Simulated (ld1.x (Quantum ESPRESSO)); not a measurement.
# How hard is this polonium TM potential?

* Element: polonium
* Generator: ld1.x (Quantum ESPRESSO) 7.5
* Type: norm-conserving Troullier–Martins (Kleinman–Bylander form)
* Functional: PBE
* Relativity: fully relativistic
* Frozen core: [Kr] 4d10 4f14 5s2
* Valence charge: 22
* Reference configuration: 5p6 5d10 6s2 6p4
* Partial waves: 5p (bound): rc 1.30 bohr; 5d (bound): rc 1.60 bohr; 6s (bound): rc 1.55 bohr
* Local potential: the s channel
* Core correction: Bessel-smoothed model core inside 0.95 bohr

Open shells are filled in proportion to 2j + 1 (rel_dist='average').

Occupied shells without a wave of their own: 6p. They enter only through the test configuration that unscreens the potential, and ld1.x also counts them in the model core charge.

The pseudo-atom Hamiltonian at the reference potential is diagonalised in spherical Bessel functions j_l(qr) that vanish at 20 bohr, with q² up to the cutoff. All-electron valence levels (Ry): 5p1/2 -9.2546, 6p1/2 -0.5443, 5p3/2 -7.2606, 6p3/2 -0.3665, 5d3/2 -2.5790, 5d5/2 -2.3262, 6s -1.2350.

**Question.** How do the lowest levels (Ry) of each channel move with the cutoff, and are there ghosts?

**Answer.**

| cutoff (Ry) | p1/2 #1 | p1/2 #2 | p1/2 #3 | p3/2 #1 | p3/2 #2 | d3/2 #1 | d3/2 #2 | d5/2 #1 | s #1 | f #1 | f #2 | Σ f·Δε (mRy) |
| --- | --- | --- | --- | --- | --- | --- | --- | --- | --- | --- | --- | --- |
| 8 | -3.6766 | -0.1142 | 0.0473 | -3.7616 | -0.1082 | -0.2044 | 0.0637 | -0.2150 | -1.1547 | 0.1099 | 0.2299 | 48217.5 |
| 15 | -7.0975 | -0.2961 | 0.0292 | -6.3284 | -0.2446 | -0.7560 | 0.0576 | -0.7763 | -1.1724 | 0.1099 | 0.2299 | 24892.9 |
| 30 | -9.1623 | -0.3415 | 0.0264 | -7.1774 | -0.2695 | -2.1664 | 0.0525 | -2.0259 | -1.2248 | 0.1099 | 0.2299 | 3995.8 |
| 45 | -9.2218 | -0.3417 | 0.0264 | -7.2025 | -0.2711 | -2.5445 | 0.0519 | -2.3060 | -1.2287 | 0.1099 | 0.2299 | 572.0 |
| 60 | -9.2360 | -0.3417 | 0.0264 | -7.2431 | -0.2713 | -2.5778 | 0.0518 | -2.3257 | -1.2334 | 0.1099 | 0.2299 | 119.3 |
| 90 | -9.2537 | -0.3418 | 0.0264 | -7.2583 | -0.2713 | -2.5788 | 0.0518 | -2.3261 | -1.2344 | 0.1099 | 0.2299 | 14.4 |
| 140 | -9.2545 | -0.3419 | 0.0264 | -7.2605 | -0.2714 | -2.5790 | 0.0518 | -2.3263 | -1.2349 | 0.1099 | 0.2299 | 1.4 |
| 200 | -9.2546 | -0.3419 | 0.0264 | -7.2606 | -0.2714 | -2.5790 | 0.0518 | -2.3263 | -1.2350 | 0.1099 | 0.2299 | 0.2 |
| 400 | -9.2546 | -0.3419 | 0.0264 | -7.2606 | -0.2714 | -2.5790 | 0.0518 | -2.3263 | -1.2350 | 0.1099 | 0.2299 | 0.0 |

Result: no extra level below or beside the all-electron valence levels (p1/2, p3/2, d3/2, d5/2, s, f tested); 10 mRy is reached at 110 Ry and 1 mRy at 160 Ry.

The potential misses its own reference levels by up to 2.8 eV, so it is not fit for use. ld1.x takes every shell without a wave as core, so the model core holds the 6p electrons as well and exchange and correlation see them twice. This cancels in the reference configuration, but the file is broken for other ones, and its errors say nothing about a proper core correction. Its largest configuration-test error is +13906 meV.

The calculation behind this took 3 s (wall time) on one thread (processor not recorded).
